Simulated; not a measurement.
Values are calculated unless marked as measured or tabulated.
Dispersion coefficients C6 (hartree bohr^6) between ground-configuration atoms and ions, from the Casimir-Polder integral (3/pi) of alpha_A(iw) alpha_B(iw). Code: a radial shooting solver on a logarithmic mesh with Libxc functionals. Model: non-relativistic Kohn-Sham, LB94 model potential, spin-polarised, spherical densities, point nucleus; open shells are filled with parallel spins first (spin-orbit coupling, left out, can overturn this in heavy ions). Response by self-consistent Sternheimer equations with the Hartree and adiabatic LDA kernel. For heavy and open-shell atoms this level of theory can miss by tens of per cent.

C6,Pt,Au+,Hg2+,Tl3+,Pb4+,Bi5+,At7+,Rn8+
Pt,368.7,,,,,,,
Au+,159.5,82.01,,,,,,
Hg2+,111.0,60.03,44.74,,,,,
Tl3+,82.56,46.21,34.90,27.52,,,,
Pb4+,64.17,36.83,28.11,22.35,18.27,,,
Bi5+,51.49,30.13,23.19,18.56,15.26,12.81,,
At7+,35.47,21.32,16.62,13.44,11.15,9.426,7.025,
Rn8+,30.18,18.32,14.35,11.65,9.698,8.225,6.161,5.415

Static polarisabilities (bohr^3): Pt ([Xe] 4f14 5d9 6s1) 42.87, Au+ ([Xe] 4f14 5d10) 11.27, Hg2+ ([Xe] 4f14 5d10) 6.956, Tl3+ ([Xe] 4f14 5d10) 4.780, Pb4+ ([Xe] 4f14 5d10) 3.514, Bi5+ ([Xe] 4f14 5d10) 2.706, At7+ ([Xe] 4f14 5d10) 1.759, Rn8+ ([Xe] 4f14 5d10) 1.465. The combination rule 2 Ca Cb / ((alpha_b/alpha_a) Ca + (alpha_a/alpha_b) Cb) gives 27.80 for Pt-At7+, against 35.47 from the integral.

Timing: 8 timed runs behind this needed 1.7 to 2.1 s of wall time each (median 1.8 s), on one thread (processor not recorded).
